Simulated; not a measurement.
Reactions of C9H16, SMILES `CCCC#CCCCC`.

Isolated molecules relaxed with PBE0-D4/def2-TZVP; ΔE leaves out vibrations. CCSD(T)/CBS is the MP2 limit (def2-TZVPP, def2-QZVPP) plus CCSD(T) − MP2 in def2-TZVPP, frozen cores. This one scheme is used for every species, atoms too. Functionals use def2-TZVPP. Open shells (•) are unrestricted, without spin–orbit coupling. Spin–orbit coupling would lower the free atoms: a little for C. Elements past krypton have def2 core potentials. Bonds to Te are less sure, by a few kJ/mol each and by 10 to 20 or more in all where they break to atoms, as the def2 sets lack core-valence functions. One conformer a species, not always the lowest.

| reaction | PBE0-D4 (kJ/mol) |
| --- | --- |
| `CCCC#CCCCC` + H₂ → `CCCC` + `C#CCCC` | -34 |
| `CCCC#CCCCC` + CH₄ → `CC#CCCC` + `CCCC` | 9 |
| `CCCC#CCCCC` → `C#CCCCCCCC` | 31 |
| `CCCC#CCCCC` → 9 C• + 16 H• | 10456 |
| `CCCC#CCCCC` + H₂ → `C#CCCCC` + `CCC` | -35 |
| `CCCC#CCCCC` + H₂Te → `CCC[TeH]` + `CC#CCCC` | -1 |
| `CCCC#CCCCC` → `CCC#CCCCCC` | 2 |
| `CCCC#CCCCC` + NH₃ → `CCCN` + `C#CCCCC` | 60 |
| `CCCC#CCCCC` + H₂ → `CC#CCCC` + `CCC` | -61 |
| `CCCC#CCCCC` + `O[SiH3]` → `CCCO[SiH3]` + `C#CCCCC` | 66 |

Question: Give the CCSD(T)/CBS values in the same order. (An estimate is asked.)

Answer: The calculation gave: -38, 11, 22, 10350, -39, -6, 2, 58, -56, 62 kJ/mol.

Largest T1 diagnostic: 0.011, for `O[SiH3]`.

Wall-clock times of runs on species here: PBE0-D4/def2-TZVP vibrational analysis (10 runs), 0.15 s to 3.1 min each. They ran on 2 to 4 threads of AMD EPYC 7R13 or Arm Neoverse V1 (where recorded), plus one NVIDIA H100 GPU for 2 of the runs. Some shared hosts and GPUs; development build.
